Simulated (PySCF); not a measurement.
Several orderings of computed values.

All species are isolated and taken at one optimised geometry, non-relativistic unless stated; the electronic structure was computed with PySCF and density fitting.

The conformers computed, where there is a choice (atom-mapped SMILES and torsion angles):
- `[CH3:1][O:2][SiH:3]([O:4][CH3:5])[S:6][CH3:7]`: C1–O2–Si3–O4 -45°, O2–Si3–O4–C5 172°, O2–Si3–S6–C7 48°
- `[SiH3:1][c:2]1[cH:3][cH:4][c:5]([CH:6]2[CH2:7][CH2:8]2)[p:9][cH:10]1`: C4–C5–C6–C7 -145°
- `[CH3:1][c:2]1[cH:3][cH:4][c:5]([C:6]([F:7])([F:8])[F:9])[n:10][n:11]1`: C4–C5–C6–F7 -81°
- `[CH3:1][O:2]/[C:3]([CH3:4])=[C:5](\[O:6][CH3:7])[C:8](=[O:9])[Cl:10]`: C1–O2–C3–C4 5°, C3–C5–O6–C7 -87°, C3–C5–C8–O9 0°
- `[CH3:1][Si@@H:2]1[CH2:3][SiH2:4][C@@H:5]1[CH:6]([F:7])[F:8]`: Si4–C5–C6–F7 -167°
- `[SiH3:1][c:2]1[cH:3][p:4][cH:5][cH:6][c:7]1[CH:8]1[CH2:9][CH2:10]1`: C6–C7–C8–C9 -35°
- `[CH3:1][Si@@H:2]1[CH2:3][SiH2:4][C@H:5]1[CH:6]([F:7])[F:8]`: Si4–C5–C6–F7 -64°
- `[CH3:1][O:2][C:3](=[O:4])[c:5]1[o:6][cH:7][c:8]([CH3:9])[p:10]1`: C1–O2–C3–O4 1°, O2–C3–C5–O6 180°
- `[F:1][CH:2]([F:3])[C@@H:4]1[CH2:5][C@@H:6]1[SiH2:7][SiH3:8]`: F1–C2–C4–C5 -106°, C5–C6–Si7–Si8 -160°
- `[CH3:1][CH:2]([CH3:3])[S:4]([CH3:5])(=[O:6])=[O:7]`: C1–C2–S4–C5 177°
- `[CH3:1][O:2][C:3](=[O:4])[c:5]1[cH:6][p:7][c:8]([CH3:9])[o:10]1`: C1–O2–C3–O4 1°, O2–C3–C5–C6 179°
- `[CH3:1][S:2][SiH2:3][OH:4]`: C1–S2–Si3–O4 180°, H–O4–Si3–S2 0°
- `[CH3:1][O:2][c:3]1[p:4][p:5][c:6]([CH:7]([CH3:8])[CH3:9])[p-:10]1`: C1–O2–C3–P4 -1°, P5–C6–C7–C8 70°
- `[CH2:1]=[CH:2][c:3]1[cH:4][c:5]([SiH3:6])[c:7]([CH3:8])[p-:9]1`: C1–C2–C3–C4 1°

The conformers of `CC(C)[C@@H]1CCC=C[S@@]1=O` and `[SiH3]O[Si@@H]1C[SiH2][SiH2]CO1` aren't listed.

Question: Rank by dipole moment, highest first (PBE0/pcSseg-1 at GFN2-xTB geometries).
A. `C[Si@@H]1C[SiH2][C@@H]1C(F)F`
B. `C[Si@@H]1C[SiH2][C@H]1C(F)F`
C. `[SiH3]c1ccc(C2CC2)pc1`
D. `c1(c(C2CC2)ccpc1)[SiH3]`
E. `Cc1ccc(C(F)(F)F)nn1`
F. `CO/C(C)=C(\OC)C(=O)Cl`
G. `O(C)[SiH](OC)SC`

Answer: F (6.06 D), E (5.29 D), B (2.72 D), D (2.15 D), A (1.70 D), C (1.51 D), G (0.52 D).

Question: Rank by HOMO–LUMO gap, highest first (PBE0/pcSseg-1 at GFN2-xTB geometries).
A. `COC(=O)C1=CP=C(C)O1`
B. `COC(=O)c1occ(C)p1`
C. `CC(C)S(C)(=O)=O`
D. `[SiH3]O[Si@@H]1C[SiH2][SiH2]CO1`
E. `CC(C)[C@@H]1CCC=C[S@@]1=O`
F. `CO/C(C)=C(\OC)C(=O)Cl`
G. `FC(F)[C@@H]1C[C@@H]1[SiH2][SiH3]`
H. `CO[SiH](OC)SC`

Answer: C (9.03 eV), G (8.34 eV), H (7.32 eV), D (7.15 eV), E (5.93 eV), A (5.44 eV), F (5.33 eV), B (5.17 eV).

By how much do the two ends of that ranking differ?

By 3.86 eV, between `CC(C)S(C)(=O)=O` and `COC(=O)c1occ(C)p1`.

Question: Rank by HOMO energy, lowest first (PBE0/pcSseg-1 at GFN2-xTB geometries).
A. `CC(C)[C@@H]1CCC=C[S@@]1=O`
B. `C[Si@@H]1C[SiH2][C@H]1C(F)F`
C. `FC(F)[C@@H]1C[C@@H]1[SiH2][SiH3]`
D. `[SiH3]O[Si@@H]1C[SiH2][SiH2]CO1`
E. `CS[SiH2]O`
F. `COC(=O)c1occ(C)p1`

Answer: C (-8.28 eV), B (-8.01 eV), D (-7.45 eV), F (-7.17 eV), E (-6.88 eV), A (-6.50 eV).

Question: Rank by smallest rotational constant, lowest first (GFN2-xTB).
A. `C=CC1=CC([SiH3])=C(C)[P-]1`
B. `C[Si@@H]1C[SiH2][C@H]1C(F)F`
C. `COc1ppc(C(C)C)[p-]1`
D. `[SiH2]1C[Si@@H](C)[C@H]1C(F)F`

Answer: C (0.459 GHz), A (0.578 GHz), B (0.875 GHz), D (0.930 GHz).

Give the two extremes of that set in cm⁻¹.

`COc1ppc(C(C)C)[p-]1`: 0.0153 cm⁻¹; `C[Si@@H]1C[SiH2][C@@H]1C(F)F`: 0.0310 cm⁻¹.

Time and hardware: 16 timed runs behind this (PBE0/pcSseg-1 NMR shielding; inputs of 10 to 24 atoms) took 18 s to 1.8 min of wall time each (median 57 s), on one thread of various AMD EPYC and Arm Neoverse processors (where recorded). Some hosts were shared, so the times are rough.
